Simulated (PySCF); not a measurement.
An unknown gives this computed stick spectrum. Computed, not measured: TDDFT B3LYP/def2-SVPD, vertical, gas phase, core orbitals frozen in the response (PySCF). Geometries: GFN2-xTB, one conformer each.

```tsv
state	E (eV)	f	main configurations (H = HOMO, L = LUMO)
S1	4.15	0.018	H→L (55%), H-1→L (43%)
S2	4.35	0.013	H-1→L (55%), H→L (43%)
S3	6.17	0.104	H→L+1 (80%), H→L+3 (12%)
S4	6.19	0.0014	H→L+2 (98%)
S5	6.56	0.045	H→L+3 (67%), H-1→L+1 (18%), H→L+1 (10%)
S6	6.58	0.017	H-1→L+1 (76%), H→L+3 (16%)
S7	6.98	0.039	H→L+4 (55%), H-2→L (22%), H→L+5 (15%)
S8	7.05	0.037	H-2→L (47%), H→L+4 (37%)
```

Orbital energies (eV): HOMO-3 -10.14, HOMO-2 -9.43, HOMO-1 -7.56, HOMO -6.67, LUMO -1.51, LUMO+1 -0.06, LUMO+2 0.43.

Question: Which candidate is it? All have the formula C5H6O2.
A. `CC1=CO[C@H]1C=O`
B. `C#CCCOC=O`
C. `O=C(O)[C@@H]1C=CC1`

Answer: A. Its S1, at 4.15 eV, is the lowest among the candidates; the nearest of the others has S1 at 5.53 eV. S1 is HOMO→LUMO (55%), HOMO-1→LUMO (43%). Löwdin shares by element: HOMO carbon 58% or more, oxygen 28% or more; LUMO carbon 50% or more, oxygen 31% or more (atoms not listed hold the other 18%). At the same level the other candidates give, for their lowest levels:
- `C#CCCOC=O`: 5.89 eV (f 0.002); 6.62 eV (f 0.000); 6.64 eV (f 0.007); 6.66 eV (f 0.001); 6.85 eV (f 0.008); T1 5.34 eV; HOMO -7.73, LUMO -0.43 eV
- `O=C(O)[C@@H]1C=CC1`: 5.53 eV (f 0.007); 6.21 eV (f 0.019); 6.64 eV (f 0.012); 6.75 eV (f 0.024); 7.05 eV (f 0.078); T1 4.36 eV; HOMO -7.36, LUMO -0.56 eV

Shape of the structure used: `[CH3:1][C:2]1=[CH:3][O:4][C@H:5]1[CH:6]=[O:7]`: O4–C5–C6–O7 -170°.
Triplets come from the Tamm–Dancoff approximation.

Timing: 3 timed runs behind this (TDDFT B3LYP/def2-SVPD; inputs of 13 atoms) needed 21 to 44 s of wall time each, on one thread of Arm Neoverse V1 or Arm Neoverse V2 (where recorded). Some hosts were shared with other jobs.
